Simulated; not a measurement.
Reaction (formal hydrolysis of the Si–S bond): `C=C[SiH](O)S[SiH2]O` + H₂O → `C=C[SiH](O)O` + `O[SiH2]S`

Calculated with an electronic-structure code (gas phase, PBE0-D4/def2-TZVP geometries, no zero-point term in ΔE). CBS: MP2 limit from def2 TZ/QZ plus the TZ coupled-cluster correction, frozen cores. This one scheme is used for every species. DFT in def2-TZVPP. One conformer a species, not always the lowest.

`C=C[SiH](O)S[SiH2]O`:

```xyz
15

C     1.844   -2.300   -0.857
C     1.049   -1.468   -1.523
Si    0.218    0.006   -0.785
O    -1.357   -0.017   -1.239
S     0.436   -0.090    1.358
Si   -0.658    1.684    1.757
O    -2.204    1.596    1.165
H     2.048   -2.174    0.203
H     2.324   -3.146   -1.339
H     0.881   -1.649   -2.584
H     0.846    1.283   -1.220
H    -1.919    0.629   -0.798
H    -0.083    2.854    1.059
H    -0.650    1.850    3.230
H    -2.776    0.942    1.574
```

H₂O:

Z-matrix (Å, degrees):
```
O
H 1 0.960
H 1 0.960 2 105.1
```

`C=C[SiH](O)O`:

```xyz
11

C    -1.253   -1.247    0.641
C     0.042   -0.956    0.539
Si    0.673    0.690   -0.021
O    -0.674    1.558   -0.389
O     1.710    0.543   -1.290
H    -1.603   -2.224    0.964
H    -2.015   -0.512    0.403
H     0.766   -1.730    0.793
H     1.490    1.388    1.000
H    -0.555    2.483   -0.609
H     1.417    0.007   -2.029
```

`O[SiH2]S`:

Cartesian coordinates in Å:
```
O 0.524 -1.364 -0.350
Si 0.487 0.231 0.035
S -1.450 0.925 0.598
H 0.141 -1.977 0.281
H 1.314 0.551 1.226
H 0.980 0.917 -1.177
H -1.995 0.718 -0.613
```

```tsv
level	ΔE (kcal/mol)
r2SCAN-D4	-7.8
MP2/def2-TZVPP	-7.1
SCS-MP2/def2-TZVPP	-9.3
HF/def2-QZVPP	-16.1
```

**Question.** What does CCSD(T)/CBS give? (Estimate.)

**Answer.** The program gave: -7.3 kcal/mol. The listed levels differ from it by -0.5, 0.2, -2.0, -8.8 kcal/mol.

Largest T1 diagnostic among the species: 0.012.

The D4 term adds +4.2 kcal/mol with B3LYP and +2.4 kcal/mol with PBE0; it sums over pairs of atoms, weighted by their polarisabilities, and B3LYP, whose exchange is more repulsive, gets the larger term. In def2-TZVPP, CCSD(T) changes the Hartree–Fock value by +7.3 kcal/mol (the triples alone add +1.5 kcal/mol) and MP2 changes it by +8.8 kcal/mol.

B3LYP here is the variant with VWN-RPA as its local correlation; programs differ in this.

CCSD(T)/CBS has its own doubt, a few kJ/mol and more with outer-core shells, so smaller differences from it don't rank the levels.

Wall times of runs on species here (3 to 15 atoms): CCSD(T)/def2-QZVPP single point, 1.4 s on 2 threads; r2SCAN-D4/def2-TZVPP single point (4 runs), 0.45 to 7.5 s each on 2 to 4 threads, plus one NVIDIA H100 GPU for one of the runs; PBE0-D4/def2-TZVP relaxation (4 runs), 0.8 to 87 s each on 2 to 4 threads, plus one NVIDIA H100 GPU for one of the runs; PBE0-D4/def2-TZVP vibrational analysis (3 runs), 0.8 s to 2.1 min each on 2 to 4 threads. They ran on various AMD EPYC and Arm Neoverse processors (where recorded). Some hosts and some GPUs were shared, and the program was a development build.
